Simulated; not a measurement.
A set of 12 reactions (ligand exchange), with CCSD(T)/CBS values in kJ/mol:

```tsv
reaction	ΔE
`COB(S)S` + HCl → `SB(S)Cl` + CH₃OH	41.9
`CN[SiH2][SeH]` + CH₃OH → `CN[SiH2]OC` + H₂Se	-34.7
`FB(O[SiH3])O[SiH3]` + H₂S → `[SiH3]OB(S)O[SiH3]` + H–F	81.9
`Cl[Si](Cl)(Cl)[SnH2][Si](Cl)(Cl)Cl` + `O[Si](F)(F)F` → `F[Si](F)(F)O[Si](Cl)(Cl)Cl` + `Cl[Si](Cl)(Cl)[SnH3]`	-82.6
`BC=C(C)C` + `CCNC` → `BN(C)CC` + `C=C(C)C`	-128.3
`N=C[SiH2][GaH2]` + H₂S → `S[SiH2][GaH2]` + `C=N`	-6.2
`FB(O[SiH3])O[SiH3]` + `CN[SiH2]O` → `CN([SiH3])[SiH2]O` + `OB(F)O[SiH3]`	32.0
`F[SiH2]C1(F)CO1` + `O[SiH3]` → `F[SiH2]O[SiH3]` + `FC1CO1`	-144.8
`C[SiH](C)[SiH2]F` + `O[SiH2]F` → `F[SiH2]O[SiH2]F` + `C[SiH2]C`	-139.1
`FB(O[SiH3])O[SiH3]` + H–F → `FB(F)O[SiH3]` + `O[SiH3]`	-8.6
`C[C](=O)[GaH][SiH3]` + H₂S → `[SiH3][GaH][SH]` + `CC=O`	-121.8
`C=[CH][Ga]([CH3])[F]` + `CCO` → `CC[O][Ga]([CH3])[F]` + `C=C`	-64.7
```

Calculated with an electronic-structure code (gas phase, PBE0-D4/def2-TZVP geometries, no zero-point term in ΔE). CBS: MP2 limit from def2 TZ/QZ plus the TZ coupled-cluster correction, frozen cores. This one scheme is used for every species. Functionals use def2-TZVPP. B3LYP here is the variant with VWN-RPA as its local correlation; programs differ in this. def2 core potentials past Kr. For Ga, Se, Sn outer-core shells are correlated without core-valence functions, which leaves a few kJ/mol of doubt a bond. Scalar relativity is left out up to krypton. One conformer a species, not always the lowest. Close contacts that the SMILES don't draw, and that count in the energies: Ga···N 2.14 Å in `N=C[SiH2][GaH2]`.

Question: Give the mean, mean absolute and largest difference (level minus CCSD(T)/CBS, kJ/mol) for: PBE-D4, r2SCAN-D4, B3LYP-D4, ωB97X-V, ωB97M-V, B2PLYP, r2SCAN, B3LYP, MP2/def2-TZVPP, SCS-MP2/def2-TZVPP, CCSD/def2-TZVPP, SCS-MP2/def2-QZVPP, HF/CBS(def2), CCSD/CBS(def2). (An estimate is asked.)

Answer: Computed: 
```
             level  mean  mean absolute  largest
            PBE-D4   5.1           10.1     29.6
         r2SCAN-D4   0.5            3.7     -7.5
          B3LYP-D4  -0.5            3.4     -8.9
           ωB97X-V   0.1            3.7      7.4
           ωB97M-V  -0.3            2.9      8.0
            B2PLYP  -1.8            5.6     12.6
            r2SCAN   0.4            4.2     -9.1
             B3LYP  -0.6            6.8     18.9
    MP2/def2-TZVPP  -2.5            2.7     -6.8
SCS-MP2/def2-TZVPP  -3.3            4.8    -11.0
   CCSD/def2-TZVPP  -1.9            5.0    -14.7
SCS-MP2/def2-QZVPP  -3.2            4.4    -11.4
      HF/CBS(def2)  -8.3           21.7    -45.7
    CCSD/CBS(def2)  -1.0            2.9     -5.9
```

The largest T1 diagnostic in the set is 0.017, for `C[C](=O)[GaH][SiH3]` (customary mark 0.02).

CCSD(T)/CBS is a level of theory with its own doubt, and the functionals carry their triple-zeta basis error, so these figures describe this set and don't rank the functionals.

Wall-clock times of runs on species here (2 to 15 atoms): PBE-D4/def2-TZVPP single point (41 runs), 0.2 to 12 s each on 2 to 4 threads, plus one NVIDIA H100 GPU for 6 of the runs; wB97X-V/def2-TZVPP single point (41 runs), 0.4 to 23 s each on 2 to 4 threads, plus one NVIDIA H100 GPU for 6 of the runs; CCSD(T)/def2-QZVPP single point (8 runs), 0.75 to 87 s each on 2 threads, plus one NVIDIA H100 GPU for 2 of the runs; PBE0-D4/def2-TZVP vibrational analysis (37 runs), 1.2 s to 17 min each on 2 to 4 threads, plus one NVIDIA H100 GPU for 2 of the runs. They ran on various AMD EPYC, Arm Neoverse and Intel Xeon processors (where recorded). Some hosts and some GPUs were shared, so the times are rough. The program was a development build.
